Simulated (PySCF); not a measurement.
# `[SiH3][C@@H]1CC[Si@H]1[SiH2]Cl`, C$_{3}$H$_{11}$ClSi$_{3}$

Cartesian coordinates in Å; atom numbers follow the order of the lines, from 1:
```xyz
18

Si   -1.384    2.039   -0.787
C    -0.473    0.383   -0.676
C    -1.366   -0.874   -0.577
C    -0.578   -1.692    0.460
Si    0.483   -0.156    0.907
Si    2.789   -0.283    0.899
Cl    3.520   -0.403   -0.986
H    -2.265    2.182    0.376
H    -0.401    3.125   -0.805
H    -2.196    2.088   -2.006
H     0.187    0.295   -1.544
H    -1.501   -1.385   -1.530
H    -2.355   -0.622   -0.192
H    -0.014   -2.496   -0.008
H    -1.197   -2.137    1.235
H    -0.018    0.499    2.131
H     3.329   -1.450    1.602
H     3.431    0.892    1.489
```

Theory: PySCF 2.14.0, TDDFT PBE0/def2-SVPD circular dichroism and optical rotation, one conformer, gas phase. Geometry: GFN2-xTB.

The molecule is flexible and this is one conformer; a measurement averages over conformers.

Stereocentres: C2 S, Si5 R.

Question: Give the optical rotatory dispersion at 633, 589.3, 546, 436, 405, 365, 355 nm.

Answer: [α] in deg dm⁻¹ (g/mL)⁻¹:
| λ (nm) | origin-invariant length gauge | modified velocity gauge | length gauge (centre of mass) | isotropic polarisability (au) |
| --- | --- | --- | --- | --- |
| 633 | -116.5 | -130.4 | -117.3 | 134.6 |
| 589.3 | -137.5 | -153.9 | -138.4 | 135.2 |
| 546 | -164.8 | -184.4 | -165.8 | 136.1 |
| 436 | -292.1 | -326.7 | -293.8 | 139.7 |
| 405 | -358.9 | -401.4 | -360.9 | 141.3 |
| 365 | -492.0 | -549.8 | -494.5 | 144.3 |
| 355 | -538.7 | -601.9 | -541.4 | 145.2 |

Question: And for the mirror image at 589.3 nm?

Answer: +137.5 deg dm⁻¹ (g/mL)⁻¹ (origin-invariant length gauge): the same size and the opposite sign.

Question: What is the molar rotation [Φ] = [α]·M/100 of the geometry above at 589.3 nm?

Answer: With M = 166.83 g/mol, -229.4 deg cm² dmol⁻¹ (origin-invariant length gauge).

The first excitation lies at 5.66 eV (219 nm) with R = -22.4 × 10⁻⁴⁰ esu² cm² (velocity form).

The PySCF run behind this (18 atoms in its input) took 2.6 min of wall time on one thread of Arm Neoverse V1, with a peak memory of 1.1 GiB. The host was shared with other jobs.
